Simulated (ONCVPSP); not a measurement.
Pseudopotential generation for carbon (C): ONCV, PBE, scalar-relativistic.

The input file (ONCVPSP 4.0.1):

```
# ATOM AND REFERENCE CONFIGURATION
# atsym  z   nc   nv     iexc    psfile
  C 6.00    1    2        4      upf
#
#   n    l    f
    1    0    2.00
    2    0    2.00
    2    1    2.00
#
# PSEUDOPOTENTIAL AND OPTIMIZATION
# lmax
    1
#
#   l,   rc,      ep,       ncon, nbas, qcut
    0    0.90    0.00    3    7    7.10
    1    2.15    0.00    4    9    6.40
#
# LOCAL POTENTIAL
# lloc, lpopt,  rc(5),   dvloc0
    4    2    0.65    6.00
#
# VANDERBILT-KLEINMAN-BYLANDER PROJECTORs
# l, nproj, debl
    0    2    3.30
    1    3    1.40
#
# MODEL CORE CHARGE
# icmod, fcfact, rcfact
    3    3.00    1.15
#
# LOG DERIVATIVE ANALYSIS
# epsh1, epsh2, depsh
   -2.00    5.00    0.02
#
# OUTPUT GRID
# rlmax, drl
    6.00    0.01
#
# TEST CONFIGURATIONS
# ncnf
    4
# nvcnf
#   n    l    f
    2
    2    0    2.00
    2    1    1.00
#
    2
    2    0    2.00
    2    1    0.00
#
    2
    2    0    1.00
    2    1    0.00
#
    2
    2    0    2.00
    2    1    1.50
#
```

Command:

```bash
oncvpsp.x < C.dat > C.out
```

Resulting log (shortened: citation, most of the input echo, consistency checks and plot data are left out):

```
ONCVPSP  (Optimized Norm-Conservinng Vanderbilt PSeudopotential)
scalar-relativistic version 4.0.1

#   n    l    f        energy (Ha)
    1    0    2.00    -1.0046540E+01
    2    0    2.00    -5.0533470E-01
    2    1    2.00    -1.9423794E-01

Reference configufation results
  iterations    25
  all-electron total energy (Ha)   -3.77648101D+01

Begin loop to  construct optimized pseudo wave functions
and semi-local pseudopoentials for all angular momenta

   Wellstate for l =  0  n =  4
     eigenvalue =   2.7947
     asymptotic potential =   3.2947
     half-point radius =  2.9080

Calculating optimized projector #   1

 for l=   0

    Fraction of norm inside rc  0.146074
    Optimizing pswf for qcut=   7.12 a_B^-1,  ecut=  25.33 Ha
    Residual kinetic energy error=  1.20D-04 Ha

    Energy error per electron        Cutoff
         Ha          eV             Ha
         0.01000     0.27211       12.97
         0.00100     0.02721       19.90
         0.00010     0.00272       26.30
         0.00001     0.00027       77.41

Calculating optimized projector #   2

 for l=   0

    Fraction of norm inside rc  0.061585
    Optimizing pswf for qcut=   7.12 a_B^-1,  ecut=  25.33 Ha
    Residual kinetic energy error=  1.84D-03 Ha

    Energy error per electron        Cutoff
         Ha          eV             Ha
         0.01000     0.27211       14.25
         0.00100     0.02721       71.14
         0.00010     0.00272      235.73

   Wellstate for l =  1  n =  4
     eigenvalue =   1.2058
     asymptotic potential =   1.7058
     half-point radius =  4.7792

   Wellstate for l =  1  n =  5
     eigenvalue =   2.6058
     asymptotic potential =   3.1058
     half-point radius =  4.3819

Calculating optimized projector #   1

 for l=   1

    Fraction of norm inside rc  0.711697
    Optimizing pswf for qcut=   6.41 a_B^-1,  ecut=  20.54 Ha
    Residual kinetic energy error=  5.30D-07 Ha

    Energy error per electron        Cutoff
         Ha          eV             Ha
         0.01000     0.27211        9.67
         0.00100     0.02721       13.13
         0.00010     0.00272       15.85
         0.00001     0.00027       18.13

Calculating optimized projector #   2

 for l=   1

    Fraction of norm inside rc  0.166739
    Optimizing pswf for qcut=   6.41 a_B^-1,  ecut=  20.54 Ha
    Residual kinetic energy error=  7.97D-06 Ha

    Energy error per electron        Cutoff
         Ha          eV             Ha
         0.01000     0.27211       11.04
         0.00100     0.02721       14.93
         0.00010     0.00272       17.81
         0.00001     0.00027       20.51

Calculating optimized projector #   3

 for l=   1

    Fraction of norm inside rc  0.184641
    Optimizing pswf for qcut=   6.41 a_B^-1,  ecut=  20.54 Ha
    Residual kinetic energy error=  7.24D-05 Ha

    Energy error per electron        Cutoff
         Ha          eV             Ha
         0.01000     0.27211       13.45
         0.00100     0.02721       17.15
         0.00010     0.00272       20.17
         0.00001     0.00027       30.75

Construct Vanderbilt / Kleinmman-Bylander projectors

B matrix Hermiticity error, ll=   0
   1   2   -1.1563E-04

  Orthonormal projector coefficients  1.8364E+01  2.8447E+00

B matrix Hermiticity error, ll=   1
   1   2   -3.0570E-05
   1   3    2.5017E-05
   2   3    3.9677E-05

  Orthonormal projector coefficients -2.6029E+00 -9.5796E-01 -4.8054E-01

Model core correction analysis
  based on d2Exc/dn_idn_j

d2excae - all-electron derivatives

   -5.038905D-02   -4.242127D-02
   -4.242534D-02   -3.933224D-02

d2excps - pseudofunction derivatives with no core correction

   -4.976630D-02   -4.467836D-02
   -4.468078D-02   -4.147633D-02

rms 2nd derivative error    1.947206E-03

rmatch, rhocmatch    0.5784    2.2835

Teter function model core charge with specified parameters

d2excps - pseudofunction derivatives with core correction

   -4.969359D-02   -4.472077D-02
   -4.472322D-02   -4.163204D-02

rms 2nd derivative error    2.021184E-03

Pseudoatom total energy   -5.337090

Diagnostic tests using Vanderbilt-Kleinman-Bylander pseudopotentials
  1 or more projectors used as specified by nproj input data

   l    rcore       rmatch      e in        delta e   norm test  slope test

   0   0.9004558   0.9277956  -0.5053347  -0.0000232   0.9999729   1.0000564
   0   0.9004558   0.9277956   2.7946653   0.0010359   1.0000747   1.0000747

   1   2.1565901   2.2220689  -0.1942379  -0.0000008   1.0000213   1.0000258
   1   2.1565901   2.2220689   1.2057621   0.0000088   1.0000622   1.0000622
   1   2.1565901   2.2220689   2.6057621   0.0000089   1.0001421   1.0001421

 Testing for bound ghosts
   n   l    E NL Schr. Eq   E Basis Diag.   E Cutoff

   1   0       -0.505358       -0.365300    228.95

   2   1       -0.194239       -0.192755    107.42

 Testing for highly-localized positive-energy ghosts
       l    <radius>/rc     E Basis Diag.   E Cutoff

Test configuration 0

   n   l     f        eae           eps        diff
   1   0  2.0000  -10.04653975
   2   0  2.0000   -0.50533470   -0.50535791   -2.32D-05
   2   1  2.0000   -0.19423794   -0.19423873   -8.00D-07

    Total energies and differences
      AE_ref= -3.77648101D+01  AE_tst= -3.77648101D+01  dif=  0.00D+00
      PS_ref= -5.33708986D+00  PS_tst= -5.33708986D+00  dif= -1.78D-15
      PSP excitation error=  1.78D-15

Test configuration 1

   n   l     f        eae           eps        diff
   1   0  2.0000  -10.59828850
   2   0  2.0000   -0.94660504   -0.94493737    1.67D-03
   2   1  1.0000   -0.62491307   -0.62053462    4.38D-03

    Total energies and differences
      AE_ref= -3.77648101D+01  AE_tst= -3.73656641D+01  dif=  3.99D-01
      PS_ref= -5.33708986D+00  PS_tst= -4.93942559D+00  dif=  3.98D-01
      PSP excitation error=  1.48D-03

Test configuration 2

   n   l     f        eae           eps        diff
   1   0  2.0000  -11.33875003
   2   0  2.0000   -1.48389780   -1.47206170    1.18D-02

    Total energies and differences
      AE_ref= -3.77648101D+01  AE_tst= -3.64779494D+01  dif=  1.29D+00
      PS_ref= -5.33708986D+00  PS_tst= -4.06364579D+00  dif=  1.27D+00
      PSP excitation error=  1.34D-02

Test configuration 3

   n   l     f        eae           eps        diff
   1   0  2.0000  -12.19649715
   2   0  1.0000   -2.06185373   -2.04027529    2.16D-02

    Total energies and differences
      AE_ref= -3.77648101D+01  AE_tst= -3.47068548D+01  dif=  3.06D+00
      PS_ref= -5.33708986D+00  PS_tst= -2.30851338D+00  dif=  3.03D+00
      PSP excitation error=  2.94D-02

Test configuration 4

   n   l     f        eae           eps        diff
   1   0  2.0000  -10.29720877
   2   0  2.0000   -0.71206079   -0.71179653    2.64D-04
   2   1  1.5000   -0.39397036   -0.39282531    1.15D-03

    Total energies and differences
      AE_ref= -3.77648101D+01  AE_tst= -3.76191655D+01  dif=  1.46D-01
      PS_ref= -5.33708986D+00  PS_tst= -5.19166426D+00  dif=  1.45D-01
      PSP excitation error=  2.19D-04
```

The run took about 3.8 s on one core of a shared server CPU.
